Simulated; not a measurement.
All-electron atom: Lr42+ in [Kr] 4d10 4f14 5s1 (the NIST ground configuration).

All-electron calculation, scalar-relativistic Kohn-Sham, PBE, spin-unpolarised, spherical densities, point nucleus. Program: a radial shooting solver on a logarithmic mesh with Libxc functionals.

Energy parts (eV):
part                       energy
total                  -996151.30
kinetic                1253927.01
electron-nucleus      -2497996.73
Hartree                 262076.88
exchange-correlation    -14158.45

Orbitals (lengths in bohr, moments of r in powers of bohr; r(max) is where P^2 peaks):
| orbital | occ. | eigenvalue (eV) | <r> | r(max) |
|---|---|---|---|---|
| 1s | 2 | -155913.8 | 0.01138 | 0.006451 |
| 2s | 2 | -31741.78 | 0.04774 | 0.04000 |
| 2p | 6 | -25368.97 | 0.04631 | 0.03565 |
| 3s | 2 | -9390.375 | 0.1236 | 0.1143 |
| 3p | 6 | -7664.588 | 0.1308 | 0.1203 |
| 3d | 10 | -6451.032 | 0.1197 | 0.09895 |
| 4s | 2 | -3578.755 | 0.2623 | 0.2521 |
| 4p | 6 | -3009.200 | 0.2866 | 0.2750 |
| 4d | 10 | -2540.827 | 0.2931 | 0.2761 |
| 4f | 14 | -2085.317 | 0.2772 | 0.2326 |
| 5s | 1 | -1809.320 | 0.4890 | 0.4881 |

The highest occupied level is 5s at -1809.3 eV. For comparison, the ionisation energy in NIST's Atomic Spectra Database is 1810 eV (theoretical). In exact Kohn-Sham theory the highest level is minus the ionisation energy, but local and semilocal functionals leave it too shallow, through self-interaction and a potential that decays too fast; potentials with the right tail come closer.

Beside tabulated values, note that spin-unpolarised runs miss the spin-polarisation part of the exchange energy of open shells, and scalar-relativistic runs lack spin-orbit coupling.

Run time: the calculation behind this needed 0.13 s (wall time) on one thread (processor not recorded).
